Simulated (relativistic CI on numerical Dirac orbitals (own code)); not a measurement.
One change at a time: Md¹⁹⁺

Base calculation: Dirac-Coulomb-Breit CI, KLI orbitals optimised for each configuration, QED by a radiative potential, unscaled Slater integrals.

CI space (outside the closed core [Xe] 4f14): 5d10.5f2.6s2, 5d10.5f3.6s, 5d10.5f.6s2.6p, 5d10.5f2.6s.6p, 5d10.5f.6s.6p2, 5d10.5f2.6s.6d, 5d10.5f.6s2.5g, 5d9.5f3.6s2, 5d10.6s2.6p.6d, 5d10.5f.6s2.6d, 5d10.6s2.6p2, 5d10.6s.6p3, 5d10.6s.6p2.6d, 5d10.6s2.6d2, 5d10.6s.6p.6d2, 5d10.6s.6d3. Double excitations out of closed p, d and f shells are left out; levels of such configurations are missing from the list, as are those of other unlisted configurations, and high levels can miss mixing partners.

The lowest level and the first level of each name with at least 55 % of one term (blank where a level has no safe partner in the second run):

| Level | Base (cm⁻¹) | Shift (cm⁻¹) |
| --- | --- | --- |
| 5d10.5f2.6s2 3H_4 | 0.0 | 0.0 |
| 5d10.5f2.6s2 3F_2 | 11424.4 | -871.3 |
| 5d10.5f2.6s2 3H_5 | 25224.4 | +124.1 |
| 5d10.5f2.6s2 3F_3 | 32478.7 | -541.4 |
| 5d10.5f2.6s2 3H_6 | 43625.7 | -625.5 |
| 5d10.5f2.6s2 3P_0 | 45136.1 | -3820.6 |
| 5d10.5f2.6s2 3F_4 | 60285.6 | -652.9 |
| 5d10.5f2.6s2 3P_1 | 60510.5 | -3287.5 |
| 5d10.5f2.6s2 1I_6 | 67234.9 | -2433.8 |
| 5d10.5f2.6s2 3P_2 | 80815.8 |  |
| 5d10.5f.6s2.6p 3G_3 | 87416.1 | -497.5 |
| 5d10.5f2.6s2 1S_0 | 120792.0 | -6679.7 |
| 5d10.5f3.6s 5I°_4 | 143963.9 | +2907.5 |
| 5d10.5f3.6s 5I°_5 | 152873.3 | +2446.7 |

At this charge transitions that keep the count of f electrons are usually good to a few per cent. Terms inside the open d or f shell come out 10 to 20 % too wide with unscaled integrals. Levels that differ in their count of f electrons can be misplaced by several ten thousand cm⁻¹, since the correlation energy of f electrons is missing or only estimated; rates across such gaps can be off by orders of magnitude.

(1) One thing was changed in a second run, which moved the levels as shown. Which?
A. Breit term removed
B. configuration mixing switched off
C. valence Slater integrals scaled by 0.9
D. only the first 3 configurations
E. QED terms removed

## Answers

(1) C. Valence Slater integrals scaled by 0.9. Scaling acts on the splittings between terms and on the mixing, and leaves the fine structure of pure LS terms nearly alone; in jj coupling it moves the levels of one term differently.

LS names give the leading component of a level, which can be under half, so a name can repeat, a term be missing and a line seem to break the LS rules.

Run times: two timed runs behind this took 3.2 s of wall time each, on one thread of Arm Neoverse N1. The hosts were shared with other jobs, which can slow a run.
